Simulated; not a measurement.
Pa I, 91 electrons, occupied as [Rn] 5f2 6d1 7s1 7d1 (not the ground configuration). Calculated with a radial shooting solver on a logarithmic mesh with Libxc functionals: scalar-relativistic Kohn-Sham, XLYP, spin-polarised, spherical densities, finite nucleus; open shells are filled with parallel spins first (spin-orbit coupling, left out, can overturn this in heavy ions); Fermi nuclear charge, rms radius 5.6995 fm.

Local quantities along the radius. ELF = 1/(1 + alpha^2) is the electron localisation function; alpha = (tau - tau_W)/tau_unif compares the Pauli kinetic energy density with that of the uniform gas (summed over spins); s = |grad rho|/(2 (3 pi^2)^(1/3) rho^(4/3)) is the reduced gradient. tau is taken from the large components.

r (bohr),ELF,alpha,s
0.001903,0.999,0.03042,0.7228
0.002269,0.999,0.03495,0.6900
0.002706,0.998,0.04106,0.6663
0.003227,0.998,0.04951,0.6513
0.003848,0.996,0.06150,0.6448
0.004588,0.994,0.07906,0.6466
0.005471,0.989,0.1056,0.6567
0.006524,0.979,0.1473,0.6748
0.00778,0.956,0.2149,0.6991
0.009277,0.903,0.3268,0.7256
0.01106,0.793,0.5114,0.7438
0.01319,0.613,0.7944,0.7342
0.01586,0.426,1.160,0.6650
0.01891,0.339,1.396,0.5336
0.02255,0.365,1.320,0.3860
0.02688,0.490,1.021,0.2953
0.03206,0.643,0.7454,0.2857
0.03823,0.733,0.6031,0.3334
0.04558,0.730,0.6081,0.4064
0.05436,0.617,0.7887,0.4676
0.06481,0.431,1.148,0.4535
0.07729,0.351,1.361,0.3261
0.09216,0.457,1.089,0.2117
0.1099,0.639,0.7513,0.2285
0.131,0.706,0.6449,0.3332
0.1575,0.578,0.8537,0.4498
0.1878,0.342,1.386,0.4172
0.224,0.344,1.380,0.2082
0.2671,0.583,0.8455,0.1632
0.3185,0.715,0.6318,0.2828
0.3798,0.656,0.7238,0.4466
0.4528,0.432,1.146,0.5544
0.54,0.315,1.476,0.4412
0.6439,0.494,1.012,0.3180
0.7678,0.650,0.7334,0.3960
0.9156,0.575,0.8604,0.5365
1.092,0.405,1.211,0.6006
1.302,0.380,1.277,0.5433
1.565,0.526,0.9490,0.5413
1.866,0.605,0.8087,0.6775
2.225,0.515,0.9709,0.8909
2.653,0.351,1.358,1.102
3.164,0.282,1.595,1.240
3.773,0.312,1.485,1.410
4.499,0.284,1.589,1.800
5.364,0.089,3.196,2.295
6.397,0.015,8.221,1.988
7.628,0.016,7.732,0.6499
9.096,0.055,4.126,0.3228
10.85,0.090,3.176,0.8907
13.04,0.084,3.309,1.594
15.55,0.051,4.320,2.552
18.54,0.021,6.903,4.082
22.1,0.006,13.30,6.859
26.36,0.001,33.04,14.13
31.43,0.000,118.3,33.14

On this mesh the ELF has minima near r = 0.019, 0.077, 0.19, 0.54, 1.3, 6.4 bohr, which separate the shells, and maxima near 0.038 (0.73), 0.13 (0.71), 0.32 (0.71), 0.77 (0.65), 1.9 (0.60), 3.8 (0.31).

Timing: the calculation behind this needed 0.43 s (wall time) on one thread of Arm Neoverse V2. The host was shared with other jobs, which can slow a run.
